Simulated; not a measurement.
Reactions of `[CH3][GeH]([F])[F]`.

Program: an electronic-structure code. Geometries: PBE0-D4/def2-TZVP. ΔE: electronic, gas phase. CCSD(T)/CBS adds triple-zeta CCSD(T) − MP2 to the extrapolated MP2 energy (def2 sets, frozen cores). This one scheme is used for every species, atoms too. Open shells (•) are unrestricted, without spin–orbit coupling. Spin–orbit coupling would lower the free atoms: a little for C, F; clearly for Ge. For Ga, Ge outer-core shells are correlated without core-valence functions, so the limit isn't a true one: a few kJ/mol of doubt a bond, and 10 to 20 or more in all where bonds break to atoms. Scalar relativity is left out up to krypton. Each species was taken in one conformer, which may not be the lowest.

Problem. Order these by ΔE at CCSD(T)/CBS, lowest first. (Estimate.)
A. `[CH3][GeH]([F])[F]` + CH₃OH → `C[O][GeH]([F])[F]` + CH₄
B. `[CH3][GeH]([F])[F]` → `[CH3][Ge][F]` + H–F
C. `[CH3][GeH]([F])[F]` + NH₃ → `[CH3][GeH]([NH2])[F]` + H–F
D. `[CH3][GeH]([F])[F]` + `C#[C][Ga]([F])[Cl]` → `C#[C][GeH]([CH3])[F]` + `[F][Ga]([F])[Cl]`
E. `[CH3][GeH]([F])[F]` → `[CH3][Ge]([F])[F]`• + H•
F. `[CH3][GeH]([F])[F]` + CH₃NH₂ → `C[NH][GeH]([F])[F]` + CH₄
G. `[CH3][GeH]([F])[F]` + `CCOCCCl` → `CC[O][GeH]([F])[F]` + `CCCCl`
H. `[CH3][GeH]([F])[F]` → C• + 2 F• + Ge• + 4 H•

Solution. G (-17.0 kcal/mol), A (-11.6 kcal/mol), F (-6.9 kcal/mol), D (+5.8 kcal/mol), C (+11.7 kcal/mol), B (+42.7 kcal/mol), E (+92.3 kcal/mol), H (+688.5 kcal/mol).

Largest T1 diagnostic: 0.014, for `[CH3][Ge]([F])[F]`•.

Wall times of runs on species here (2 to 15 atoms): PBE0-D4/def2-TZVP relaxation (17 runs), 0.76 to 52 s each on 2 to 4 threads, plus one NVIDIA H100 GPU for 2 of the runs; PBE0-D4/def2-TZVP vibrational analysis (17 runs), 1.2 s to 3.4 min each on 2 to 4 threads, plus one NVIDIA H100 GPU for 2 of the runs. They ran on various AMD EPYC, Arm Neoverse and Intel Xeon processors (where recorded). Some hosts and some GPUs were shared, and the program was a development build.
